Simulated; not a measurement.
Cl3+, configuration [Ne] 3s2 3p2 (the NIST ground configuration).

Method: non-relativistic Kohn-Sham, revTPSS, spin-polarised, spherical densities, point nucleus; open shells are filled with parallel spins first; meta-GGA in the generalised Kohn-Sham scheme; computed with a radial shooting solver on a logarithmic mesh with Libxc functionals.

Energy parts (hartree):
| part | energy |
|---|---|
| total | -457.19776 |
| kinetic | 456.70523 |
| electron-nucleus | -1065.60350 |
| Hartree | 178.50350 |
| exchange-correlation | -26.80299 |

Orbitals (lengths in bohr, moments of r in powers of bohr; r(90%) holds 90 % of the orbital's charge):
orbital,occ.,eigenvalue (hartree),<r>,r(90%)
1s up,1,-102.7948,0.09129,0.163
1s down,1,-102.7791,0.09128,0.163
2s up,1,-10.95489,0.4444,0.694
2s down,1,-10.94162,0.4442,0.693
2p up,3,-8.71684,0.4065,0.674
2p down,3,-8.69431,0.4063,0.673
3s up,1,-2.22397,1.398,2.06
3s down,1,-2.08720,1.410,2.09
3p up,2,-1.70764,1.510,2.27
3p down,0,-1.58048,1.539,2.33
3d up,0,-0.98086,1.795,2.84
3d down,0,-0.88165,1.890,3.02
4s up,0,-0.74619,3.318,4.72

The highest occupied level is 3p up at -46.467 eV. The spin density at the nucleus is 0.1485 e/bohr^3 (1s -0.1447, 2s 0.1924, 3s 0.1007), a Fermi contact field of 7.78 T. The density falls to 0.001 e/bohr^3 at r = 3.04 bohr. Virial ratio -V/T = 2.00108. The electron density at the nucleus is 3231 e/bohr^3. For comparison, the ionisation energy in NIST's Atomic Spectra Database is 53.2 eV (semi-empirical). In exact Kohn-Sham theory the highest level is minus the ionisation energy, but local and semilocal functionals leave it too shallow, through self-interaction and a potential that decays too fast; potentials with the right tail come closer. Spin moment in Bohr magnetons: 2. Summed over all electrons, <r^2> = 11.50 bohr^2, which gives a Langevin (diamagnetic) susceptibility term of -9.11 x 10^-6 cm^3/mol.

Timing: the calculation behind this took 0.21 s (wall time) on one thread of Intel Xeon Platinum 8259CL. The host was shared with other jobs, which can slow a run.
